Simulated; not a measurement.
C₂H₆F₄MoO₂ (`C[O][Mo]([F])([F])([F])([F])[O]C`) at its PBE0-D4/def2-TZVP geometry, where that method's forces vanish. Charge 0, multiplicity 1. Mo takes the def2 core potential.

```json
{"atom": "C1", "x (Å)": "0.107", "y (Å)": "-2.844", "z (Å)": "-0.063"}
{"atom": "O2", "x (Å)": "-0.096", "y (Å)": "-1.479", "z (Å)": "0.152"}
{"atom": "Mo3", "x (Å)": "0.342", "y (Å)": "0.156", "z (Å)": "-0.491"}
{"atom": "F4", "x (Å)": "0.932", "y (Å)": "1.714", "z (Å)": "-1.320"}
{"atom": "F5", "x (Å)": "1.256", "y (Å)": "-0.710", "z (Å)": "-1.862"}
{"atom": "F6", "x (Å)": "1.927", "y (Å)": "0.166", "z (Å)": "0.474"}
{"atom": "F7", "x (Å)": "-1.135", "y (Å)": "0.196", "z (Å)": "-1.615"}
{"atom": "O8", "x (Å)": "-0.495", "y (Å)": "1.204", "z (Å)": "0.724"}
{"atom": "C9", "x (Å)": "-0.775", "y (Å)": "2.538", "z (Å)": "1.030"}
{"atom": "H10", "x (Å)": "-0.863", "y (Å)": "-3.335", "z (Å)": "-0.162"}
{"atom": "H11", "x (Å)": "0.646", "y (Å)": "-3.261", "z (Å)": "0.790"}
{"atom": "H12", "x (Å)": "0.692", "y (Å)": "-2.976", "z (Å)": "-0.978"}
{"atom": "H13", "x (Å)": "-0.443", "y (Å)": "2.745", "z (Å)": "2.049"}
{"atom": "H14", "x (Å)": "-0.245", "y (Å)": "3.183", "z (Å)": "0.322"}
{"atom": "H15", "x (Å)": "-1.852", "y (Å)": "2.702", "z (Å)": "0.952"}
```

For each bond, give half the difference of the two atoms' forces along it (eV/Å; positive pushes the atoms apart) under PBE-D4, r2SCAN-D4, B3LYP-D4, ωB97M-V in def2-TZVPP. (Best estimate.)

Computed: 
```csv
bond,length (Å),PBE-D4,r2SCAN-D4,B3LYP-D4,ωB97M-V
C1–O2,1.397,-0.20,0.00,0.16,0.59
C1–H10,1.092,0.10,-0.04,-0.10,-0.15
C1–H11,1.092,0.10,-0.04,-0.09,-0.15
C1–H12,1.094,0.13,-0.04,-0.08,-0.14
O2–Mo3,1.810,0.51,0.32,0.13,-0.35
Mo3–F4,1.861,0.24,-0.01,0.18,0.04
Mo3–F5,1.861,0.24,-0.01,0.18,0.04
Mo3–F6,1.856,0.37,0.13,0.20,-0.04
Mo3–F7,1.856,0.37,0.12,0.20,-0.04
Mo3–O8,1.810,0.51,0.32,0.13,-0.35
O8–C9,1.397,-0.20,0.00,0.16,0.59
C9–H13,1.092,0.10,-0.04,-0.09,-0.14
C9–H14,1.094,0.13,-0.04,-0.08,-0.14
C9–H15,1.092,0.11,-0.04,-0.09,-0.15
```

B3LYP here is the variant with VWN-RPA as its local correlation; programs differ in this.

Wall-clock times of runs on this molecule (15 atoms): PBE-D4/def2-TZVPP single point, 10 s; PBE0-D4/def2-TZVPP single point, 11 s; B3LYP-D4/def2-TZVPP single point, 11 s; B97M-V/def2-TZVPP single point, 14 s; PBE0-D4/def2-TZVP relaxation, 50 s; PBE0-D4/def2-TZVP vibrational analysis, 3.4 min. They ran on one NVIDIA H100 GPU, with 4 threads of AMD EPYC 7R13. The hosts and some GPUs were shared with other jobs. The program was a development build.
